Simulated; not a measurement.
Reactions of CH3FS2 (`FCSS`).

Gas-phase electronic energies from the program, PBE0-D4/def2-TZVP geometries. CCSD(T)/CBS adds triple-zeta CCSD(T) − MP2 to the extrapolated MP2 energy (def2 sets, frozen cores). This one scheme is used for every species, atoms too. No spin–orbit coupling; open shells (•) take unrestricted orbitals. Spin–orbit coupling would lower the free atoms: a little for C, F, S. One conformer a species, not always the lowest.

| reaction | CCSD/CBS(def2) (kJ/mol) |
| --- | --- |
| `FCSS` + CH₃NH₂ → `CNCSS` + H–F | -41 |
| `FCSS` + `NBO` → `NBOCF` + `SS` | 19 |
| `FCSS` + `CCl` → `FCCCl` + `SS` | -6 |
| `FCSS` → `[CH]F` + `SS` | 367 |
| `FCSS` → C• + F• + 3 H• + 2 S• | 2228 |
| `FCSS` + NH₃ → `NCSS` + H–F | -25 |

**Question.** Give the CCSD(T)/CBS values in the same order. (Estimate.)

**Answer.** The program gave: -45, 22, -3, 372, 2277, -27 kJ/mol.

Largest T1 diagnostic: 0.018, for `[CH]F`.

Wall times of runs on species here: PBE0-D4/def2-TZVP vibrational analysis (9 runs), 1.2 s to 2 min each. They ran on 2 threads of AMD EPYC 7R13 or Arm Neoverse V2 (where recorded). Some shared hosts; development build.
